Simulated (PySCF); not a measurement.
Ranking problems on computed properties.

Each SMILES stands for a single optimised conformer of the isolated species, non-relativistic unless stated. Electronic properties by PySCF.

The conformers computed, where there is a choice (atom-mapped SMILES and torsion angles):
- `[CH2:1]=[CH:2][Si@@H:3]1[NH:4][SiH2:5][N:6]1[CH3:7]`: C1–C2–Si3–N4 -139°
- `[CH2:1]=[CH:2][C@@:3]1([CH2:4][CH2:5][CH3:6])[CH2:7][CH2:8][C:9]1=[CH2:10]`: C1–C2–C3–C4 -79°, C2–C3–C4–C5 -60°, C3–C4–C5–C6 -179°
- `[CH3:1][CH2:2][P@H+:3]([CH3:4])[c:5]1[cH:6][cH:7][cH:8][s:9]1`: C1–C2–P3–C4 -177°, C2–P3–C5–C6 -103°
- `[CH2:1]=[CH:2][c:3]1[cH:4][nH:5][c:6]2[cH:7][cH:8][s:9][c:10]12`: C1–C2–C3–C4 0°
- `[CH:1]#[C:2][Si@@H:3]([CH:4]=[CH2:5])[C:6](=[CH2:7])[O:8][SiH3:9]`: C2–Si3–C4–C5 -157°, C2–Si3–C6–C7 3°, Si3–C6–O8–Si9 175°
- `[CH2:1]=[CH:2][CH2:3][C:4]1=[CH:5][C:6](=[O:7])[SiH2:8][SiH2:9]1`: C1–C2–C3–C4 -116°, C2–C3–C4–C5 -101°
- `[CH2:1]=[CH:2][c:3]1[cH:4][c:5]2[nH:6][cH:7][cH:8][c:9]2[s:10]1`: C1–C2–C3–C4 180°
- `[CH2:1]=[CH:2]/[C:3]([SiH2:4])=[CH:5]/[SiH3:6]`: C1–C2–C3–Si4 -18°

The conformers of `C=C(C)[C@H]1[C@@H]2CCCC[C@@H]21`, `C=CC[C@@H]1[C@H]2CCCC[C@@H]12` and `CC1=C[P@@](C)(=S)CC1` aren't listed.

(1) Rank by HOMO–LUMO gap, highest first (PBE0/pcSseg-1 at GFN2-xTB geometries).
A. `[SiH2]1N([Si@H](C=C)N1)C`
B. `c1ccsc1[P@H+](CC)C`
C. `C(#CC(=S)C)C1[C@@H](C)[SiH2]C=1`
D. `C=C[C@@]1(CCC)CCC1=C`
E. `C=Cc1c[nH]c2ccsc12`
F. `C=C(C)[C@H]1[C@@H]2CCCC[C@@H]21`
G. `C[P@]1(C=C(CC1)C)=S`
H. `C=CC[C@@H]1[C@H]2CCCC[C@@H]12`

(2) Rank by dipole moment, lowest first (PBE0/pcSseg-1 at GFN2-xTB geometries).
A. `[SiH3]N([SiH3])[SiH3]`
B. `C=Cc1cc2[nH]ccc2s1`
C. `C1[C@@](C(C1)=C)(C=C)CCC`
D. `C=C[Si@@H]1N[SiH2]N1C`
E. `C=CCC1=CC(=O)[SiH2][SiH2]1`
F. `C=Cc1c[nH]c2ccsc12`
G. `C#C[Si@@H](C=C)C(=C)O[SiH3]`

(3) Rank by HOMO energy, lowest first (PBE0/pcSseg-1 at GFN2-xTB geometries).
A. `C(CC1=CC([SiH2][SiH2]1)=O)=C`
B. `C=Cc1cc2[nH]ccc2s1`
C. `[SiH3]N([SiH3])[SiH3]`
D. `C=C[Si@@H]1N[SiH2]N1C`

(4) By how much do the two ends of that ranking differ?

(5) Rank by smallest rotational constant, lowest first (GFN2-xTB).
A. `C#C[Si@@H](C=C)C(=C)O[SiH3]`
B. `C=C[C@@]1(CCC)CCC1=C`
C. `C=CCC1=CC(=O)[SiH2][SiH2]1`
D. `C=Cc1cc2[nH]ccc2s1`
E. `CC(=S)C#CC1=C[SiH2][C@@H]1C`
F. `CC[P@H+](C)c1cccs1`
G. `C=C/C([SiH2])=C/[SiH3]` [radical]

Results:

(1) H (7.75 eV), D (7.23 eV), F (7.06 eV), B (5.99 eV), G (5.72 eV), A (5.57 eV), E (5.19 eV), C (3.42 eV).

(2) A (0.01 D), C (0.35 D), D (0.51 D), G (0.71 D), F (2.89 D), B (3.04 D), E (3.40 D).

(3) C (-7.56 eV), A (-6.71 eV), D (-6.31 eV), B (-5.58 eV).

(4) By 1.98 eV, between `C=Cc1cc2[nH]ccc2s1` and `[SiH3]N([SiH3])[SiH3]`.

(5) E (0.341 GHz), A (0.531 GHz), C (0.582 GHz), D (0.655 GHz), F (0.723 GHz), B (0.837 GHz), G (1.006 GHz).

Time and hardware: 13 timed runs behind this (inputs of 13 to 26 atoms) took 15 s to 6.5 min of wall time each (median 78 s), on one thread of various Arm Neoverse and Intel Xeon processors (where recorded). Some hosts were shared, so the times are rough.
